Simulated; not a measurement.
These are the eigenvalues of the occupied orbitals of an atom or ion with whole-number occupations (Ry). Method: scalar-relativistic Kohn-Sham, XLYP, spin-unpolarised, spherical densities, finite nucleus; Fermi nuclear charge, rms radius of each element as measured or else 0.836 A^(1/3) + 0.57 fm; computed with a radial shooting solver on a logarithmic mesh with Libxc functionals.

orbital  eigenvalue
1s        -7449.223
2s        -1364.607
2p        -1154.429
3s        -338.1627
3p        -278.8969
3d        -222.8737
4s        -83.34870
4p        -63.94106
4d        -42.87104
4f        -19.99858
5s        -18.32519
5p        -12.58507
5d         -6.25615
6s         -4.00278
6p         -2.69622

Which element is it, and in what charge state? The configuration may be excited.

Answer. Z = 87, francium, charge +3: Fr3+ in [Hg] 6p4. The list shows which subshells hold electrons but not how many an open one holds; the 1s level, -3724.6 hartree, gives Z - s = 86.3 by -(Z - s)^2/2, which with screening and relativity narrows Z to a few neighbours, and the depths of the outer levels then fix element, charge and occupations together.

Timing: the calculation behind this took 0.31 s on one thread (processor not recorded).
